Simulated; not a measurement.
Consider the redistribution: `[NH2][Ga]([F])[F]` + `C[CH2][GaH][CH3]` → `[CH3][Ga]([F])[F]` + `C[CH2][GaH][NH2]`.

Program: an electronic-structure code. Geometries: PBE0-D4/def2-TZVP. ΔE: electronic, gas phase. CCSD(T)/CBS adds triple-zeta CCSD(T) − MP2 to the extrapolated MP2 energy (def2 sets, frozen cores). Functionals use def2-TZVPP. For Ga outer-core shells are correlated without core-valence functions, which leaves a few kJ/mol of doubt a bond. Scalar relativity is left out up to krypton. Each species was taken in one conformer, which may not be the lowest.

`[NH2][Ga]([F])[F]`:

```xyz
6

N     0.177   -0.348    0.957
Ga   -0.148    0.170   -0.725
F    -1.739    0.610   -1.273
F     1.085    0.182   -1.951
H    -0.494   -0.188    1.689
H     1.119   -0.427    1.302
```

`C[CH2][GaH][CH3]`:

Z-matrix (Å, degrees):
```
C
C 1 1.524
H 1 1.094 2 111.7
H 1 1.095 2 112.1 3 120.3
H 1 1.094 2 111.7 3 -119.5
Ga 2 1.979 1 115.8 3 59.7
H 2 1.097 1 110.8 3 -178.1
H 2 1.097 1 110.8 3 -62.5
C 6 1.972 2 121.8 1 -0.1
H 6 1.581 2 119.2 1 179.9
H 9 1.094 6 110.1 2 -121.1
H 9 1.094 6 110.1 2 121.7
H 9 1.091 6 112.8 2 0.3
```

`[CH3][Ga]([F])[F]`:

```xyz
7

C    -0.618    0.168    0.710
Ga    0.624   -0.173   -0.735
F     1.367   -1.719   -1.062
F     1.165    1.025   -1.886
H    -1.261    1.010    0.459
H    -1.220   -0.720    0.900
H    -0.058    0.409    1.615
```

`C[CH2][GaH][NH2]`:

```xyz
12

C    -1.193    0.105    1.015
C    -0.392    1.108    0.193
Ga    1.019    0.308   -0.927
N     1.210   -1.500   -0.842
H    -0.553   -0.458    1.700
H    -1.700   -0.624    0.377
H    -1.963    0.594    1.621
H    -1.052    1.686   -0.463
H     0.082    1.851    0.846
H     2.005    1.053   -1.890
H     1.892   -2.022   -1.365
H     0.645   -2.101   -0.266
```

| level | ΔE (kJ/mol) |
| --- | --- |
| r2SCAN-D4 | -39.2 |
| r2SCAN0-D4 | -36.0 |
| ωB97X-V | -36.0 |
| CCSD(T)/def2-TZVPP | -33.7 |

Q: What does CCSD(T)/CBS give? (Best estimate.)

A: The calculation gave: -38.2 kJ/mol. The listed levels differ from it by -1.0, 2.2, 2.2, 4.5 kJ/mol.

Largest T1 diagnostic among the species: 0.014.

In def2-TZVPP, CCSD(T) changes the Hartree–Fock value by −5.4 kJ/mol (the triples alone add −1.3 kJ/mol) and MP2 changes it by −5.0 kJ/mol. From BLYP to BHLYP (50 % exact exchange), in def2-TZVPP and without D4, ΔE moves by +7.6 kJ/mol. At CCSD(T), def2-SVP lies +3.1 kJ/mol from the extrapolated value and def2-TZVPP +4.5 kJ/mol.

CCSD(T)/CBS has its own doubt, a few kJ/mol and more with outer-core shells, so smaller differences from it don't rank the levels.

Wall-clock times of runs on species here (6 to 13 atoms): PBE0-D4/def2-TZVPP single point (4 runs), 2.6 to 3.3 s each; r2SCAN-D4/def2-TZVPP single point (4 runs), 3.7 to 4.9 s each; CCSD(T)/def2-SVP single point (4 runs), 5 to 8 s each; wB97X-V/def2-TZVPP single point (4 runs), 7 to 8.5 s each; PBE0-D4/def2-TZVP vibrational analysis (4 runs), 89 s to 2.8 min each; CCSD(T)/def2-TZVPP single point (4 runs), 57 s to 3.2 min each. They ran on 2 to 4 threads of Arm Neoverse V1 (where recorded). Some hosts were shared, and the program was a development build.
